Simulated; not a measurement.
Coupled-cluster diagnostics for Cu(pzH)H (C₃H₅CuN₂).

Geometry of the singlet (PBE-D4/def2-SVP):

```xyz
11

C     0.3107    0.4884   -0.9647
C     0.1029   -0.8275   -1.4342
C    -0.2950   -1.5519   -0.3120
Cu    0.1572    2.0569    1.5539
N     0.0578    0.5687    0.3572
N    -0.3066   -0.6771    0.7289
H     0.6298    1.3822   -1.5120
H     0.2258   -1.2026   -2.4547
H    -0.5660   -2.6045   -0.1783
H    -0.5466   -0.8464    1.7074
H     0.2298    3.2139    2.5084
```

Correlated methods freeze 14 core orbitals.

Problem. Estimate the CCSD(T) correlation energy, the shares of MP2 and (T), T1 and the reference's ⟨S²⟩ for: charge 0, singlet, own geometry in def2-SVP; and the rough time on 4 threads of Arm Neoverse V1 on a shared host.

Solution. 
| state | basis | correlation (eV) | MP2 share (%) | (T) share (%) | T1 | ⟨S²⟩ (pure) | wall time |
| --- | --- | --- | --- | --- | --- | --- | --- |
| charge 0, singlet, own geometry | def2-SVP | -30.085 | 97.0 | 4.4 | 0.021 | 0.00 (0.00) | 18 s |
Customary marks for T1 are 0.02 (closed shells), 0.045 (open shells) and about 0.05 (3d metals). T1 exceeds 0.02 in 1 of 1 rows and 0.045 in 0; the higher it lies, the less the single-reference result can be trusted.
